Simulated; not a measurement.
The gradient vanishes at this geometry of GeH2Cl2.

```xyz
5

Ge     0.1587     0.1587     0.0347
H      1.7187     0.0376     0.1917
H      0.0376     1.7187     0.1917
Cl    -2.0659     0.1508    -0.2089
Cl     0.1508    -2.0659    -0.2089
```
Charge 0, spin multiplicity 1.

Problem. Minimum or saddle, according to B3LYP (VWN5)/def2-TZVP, restricted?

Solution. First-order saddle, 802i cm⁻¹. Harmonic wavenumbers (cm⁻¹): 802i, 211, 289, 374, 617, 800, 1104, 1932, 1982. The lowest imaginary mode moves mainly H2, H3. Stepping along it and relaxing lowers the energy by 61.6 kcal/mol: the bonds are kept, in a shape that is tetrahedral (that point against this one: Cl–Ge 2.16 against 2.24 Å; Ge–H 1.53 against 1.57 Å; sorted bond angles differing by up to 67°), and the point group is then C2v (minimum).
